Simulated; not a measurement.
Reactions of CH6BFGe (`[BH2][GeH]([CH3])[F]`).

Isolated molecules relaxed with PBE0-D4/def2-TZVP; ΔE leaves out vibrations. CCSD(T)/CBS is the MP2 limit (def2-TZVPP, def2-QZVPP) plus CCSD(T) − MP2 in def2-TZVPP, frozen cores. This one scheme is used for every species. DFT in def2-TZVPP. For As, Ge outer-core shells are correlated without core-valence functions, which leaves a few kJ/mol of doubt a bond. Scalar relativity is left out up to krypton. One conformer a species, not always the lowest. Close contacts that the SMILES don't draw, and that count in the energies: H···Al 2.02 Å in `B[NH][Al]([F])[SH]`.

```json
{"reaction": "`[BH2][GeH]([CH3])[F]` + HCl → `[CH3][GeH]([F])[Cl]` + BH₃", "CCSD(T)/CBS(def2) (kcal/mol)": "?"}
{"reaction": "`[BH2][GeH]([CH3])[F]` → `B[CH](F)[GeH3]`", "CCSD(T)/CBS(def2) (kcal/mol)": "34.5"}
{"reaction": "`[BH2][GeH]([CH3])[F]` → `FB[CH2][GeH3]`", "CCSD(T)/CBS(def2) (kcal/mol)": "-28.0"}
{"reaction": "`[BH2][GeH]([CH3])[F]` + `O[AsH][SiH3]` → `CO[AsH][SiH3]` + `[BH2][GeH2][F]`", "CCSD(T)/CBS(def2) (kcal/mol)": "22.0"}
{"reaction": "`[BH2][GeH]([CH3])[F]` + `OCO` → `BOCO` + `[CH3][GeH2][F]`", "CCSD(T)/CBS(def2) (kcal/mol)": "-36.1"}
{"reaction": "`[BH2][GeH]([CH3])[F]` + CH₄ → `[BH2][GeH]([CH3])[CH3]` + H–F", "CCSD(T)/CBS(def2) (kcal/mol)": "19.4"}
{"reaction": "`[BH2][GeH]([CH3])[F]` + `[NH2][Al]([F])[SH]` → `B[NH][Al]([F])[SH]` + `[CH3][GeH2][F]`", "CCSD(T)/CBS(def2) (kcal/mol)": "?"}
{"reaction": "`[BH2][GeH]([CH3])[F]` + H₂ → `[CH3][GeH2][F]` + BH₃", "CCSD(T)/CBS(def2) (kcal/mol)": "?"}
{"reaction": "`[BH2][GeH]([CH3])[F]` + NH₃ → `[BH2][GeH]([CH3])[NH2]` + H–F", "CCSD(T)/CBS(def2) (kcal/mol)": "15.1"}
{"reaction": "`[BH2][GeH]([CH3])[F]` + H₂ → `[BH2][GeH2][CH3]` + H–F", "CCSD(T)/CBS(def2) (kcal/mol)": "10.2"}
```

(1) Fill in the missing values. (An estimate is asked.)

Largest T1 diagnostic: 0.013, for `BOCO`.

Results:

(1) The calculation gave: `[BH2][GeH]([CH3])[F]` + HCl → `[CH3][GeH]([F])[Cl]` + BH₃: -21.9 kcal/mol; `[BH2][GeH]([CH3])[F]` + `[NH2][Al]([F])[SH]` → `B[NH][Al]([F])[SH]` + `[CH3][GeH2][F]`: -32.4 kcal/mol; `[BH2][GeH]([CH3])[F]` + H₂ → `[CH3][GeH2][F]` + BH₃: -6.1 kcal/mol.

Wall times of runs on species here (2 to 13 atoms): PBE0-D4/def2-TZVPP single point (21 runs), 0.05 to 8 s each on 2 to 4 threads; PBE0-D4/def2-TZVP relaxation (21 runs), 0.15 s to 2.6 min each on 2 to 4 threads; MP2/def2-QZVPP single point (14 runs), 5.5 to 29 s each on 2 to 4 threads, plus one NVIDIA H100 GPU for one of the runs; PBE0-D4/def2-TZVP vibrational analysis (17 runs), 0.15 s to 13 min each on 2 to 4 threads. They ran on various AMD EPYC, Arm Neoverse and Intel Xeon processors (where recorded). Some hosts and some GPUs were shared, and the program was a development build.
